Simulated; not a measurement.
Consider the formal exchange of groups at a C–Ge bond: `[CH3][GeH2][C]#N` + `c1ccncc1` → `N#Cc1cccnc1` + `[CH3][GeH3]`.

Calculated with an electronic-structure code (gas phase, PBE0-D4/def2-TZVP geometries, no zero-point term in ΔE). CCSD(T)/CBS is the MP2 limit (def2-TZVPP, def2-QZVPP) plus CCSD(T) − MP2 in def2-TZVPP, frozen cores. DFT in def2-TZVPP. B3LYP here is the variant with VWN-RPA as its local correlation; programs differ in this. For Ge outer-core shells are correlated without core-valence functions, which leaves a few kJ/mol of doubt a bond. Scalar relativity is left out up to krypton.

`[CH3][GeH2][C]#N`:

```xyz
9

C    -0.018   -1.205   -0.521
Ge   -0.507    0.608   -0.029
C     0.913    1.316    1.074
N     1.773    1.713    1.728
H     0.922   -1.201   -1.073
H    -0.797   -1.640   -1.148
H     0.100   -1.815    0.375
H    -1.776    0.676    0.827
H    -0.611    1.549   -1.234
```

`c1ccncc1`:

Cartesian coordinates in Å:
```
C -0.552 0.300 1.007
C -0.162 1.269 0.098
C 0.480 0.865 -1.063
N 0.743 -0.403 -1.355
C 0.364 -1.323 -0.475
C -0.284 -1.027 0.715
H -1.057 0.574 1.927
H -0.349 2.321 0.281
H 0.799 1.601 -1.796
H 0.589 -2.355 -0.734
H -0.569 -1.822 1.394
```

`N#Cc1cccnc1`:

Cartesian coordinates in Å:
```
N -1.108 -1.939 2.699
C -0.714 -1.290 1.833
C -0.223 -0.486 0.765
C -0.891 -0.422 -0.455
C -0.362 0.376 -1.449
C 0.808 1.076 -1.187
N 1.454 1.023 -0.027
C 0.948 0.258 0.926
H -1.801 -0.989 -0.608
H -0.845 0.459 -2.415
H 1.248 1.713 -1.949
H 1.485 0.222 1.869
```

`[CH3][GeH3]`:

```xyz
8

C     0.123   -0.190   -1.011
Ge   -0.109    0.168    0.895
H     1.156   -0.003   -1.308
H    -0.121   -1.229   -1.233
H    -0.531    0.455   -1.599
H     0.816   -0.737    1.728
H    -1.565   -0.100    1.318
H     0.230    1.636    1.211
```

(1) Is it downhill or uphill in electronic energy at CCSD(T)/CBS, and by how much? (Estimate.)

(2) What do these levels give: revPBE-D4, B3LYP-D4, B2PLYP, PBE, revPBE, r2SCAN, PBE0, r2SCAN0, LC-ωPBE, MP2/def2-SVP, MP2/def2-QZVPP, HF/CBS(def2)? (An estimate is asked.)

Largest T1 diagnostic among the species: 0.014.

## Answers

(1) The calculation gave: Uphill: ΔE = +0.42 eV.

(2) The calculation gave: revPBE-D4 0.24, B3LYP-D4 0.31, B2PLYP 0.38, PBE 0.26, revPBE 0.29, r2SCAN 0.29, PBE0 0.30, r2SCAN0 0.33, LC-ωPBE 0.37, MP2/def2-SVP 0.25, MP2/def2-QZVPP 0.42, HF/CBS(def2) 0.45 eV.

From r2SCAN to r2SCAN0 (25 % exact exchange), in def2-TZVPP and without D4, ΔE moves by +0.03 eV. At CCSD(T), def2-SVP lies −0.17 eV from the extrapolated value and def2-TZVPP +0.00 eV. Leaving LDA and LC-ωPBE aside and taking each functional with its dispersion term where it has one, the values, not all of them listed here, spread over 0.17 eV, from B97M-V to ωB97M-V. LDA lies −0.11 eV from PBE without D4.

Wall-clock times of runs on species here (8 to 12 atoms): revPBE-D4/def2-TZVPP single point (4 runs), 2.1 to 3.4 s each on 2 to 4 threads, plus one NVIDIA H100 GPU for one of the runs; B3LYP-D4/def2-TZVPP single point (4 runs), 2.7 to 8.1 s each on 2 to 4 threads, plus one NVIDIA H100 GPU for one of the runs; wB97M-V/def2-TZVPP single point (4 runs), 3.6 to 18 s each on 2 to 4 threads, plus one NVIDIA H100 GPU for one of the runs; PBE0-D4/def2-TZVP vibrational analysis (4 runs), 84 s to 4.5 min each on 2 to 4 threads, plus one NVIDIA H100 GPU for one of the runs. They ran on AMD EPYC 7R13 or Arm Neoverse N1 (where recorded). Some hosts and some GPUs were shared with other jobs. The program was a development build.
